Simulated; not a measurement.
The astatine anion At- inside a hard spherical wall (all orbitals vanish at R), configuration held at [Rn] and not refilled when levels cross. All-electron calculation, scalar-relativistic Kohn-Sham, LDA (Slater exchange, VWN5 correlation), spin-unpolarised, spherical densities, point nucleus. Program: a radial shooting solver on a logarithmic mesh with Libxc functionals. Eigenvalues in eV, with the zero of energy where the potential of the charges vanishes at infinity; a dash marks a level that is unbound or too diffuse for the functional's potential to be trusted. A positive occupied level is held by the wall or, in an anion where self-interaction has pushed it up, behind a barrier. The pressure on the wall is -dE/dV.

R (bohr)  E (hartree)  kinetic (hartree)    e(5p)    e(5d)    e(6s)   e(6p)  e(7s, empty)  e(6d, empty)  pressure (GPa)
20        -22856.1167          26123.005  -109.46  -32.309  -12.458  -0.186         2.328         2.945        < 0.0001
15        -22856.1167          26123.005  -109.46  -32.303  -12.452  -0.181         2.835         4.039        0.000227
7         -22856.0877          26123.178  -108.25  -31.109  -11.395   0.797         7.409         9.451            1.41
6         -22856.0335          26123.459  -106.97  -29.851  -10.334   1.859        10.767        11.959            5.90
5         -22855.8563          26124.300  -104.21  -27.174   -8.129   4.278        18.034        16.731            29.1
4         -22855.1894          26127.185  -98.026  -21.267   -3.088  10.472        36.085        27.541             184
3         -22852.0100          26139.764  -82.630   -6.945   11.985  30.308        90.246        58.781            1760
2.5       -22846.1347          26161.968  -65.342    9.298   33.777  58.830        160.47        99.461            7150

Cost: 8 timed runs behind this took 0.15 to 0.18 s of wall time each (median 0.15 s), on one thread (processor not recorded).
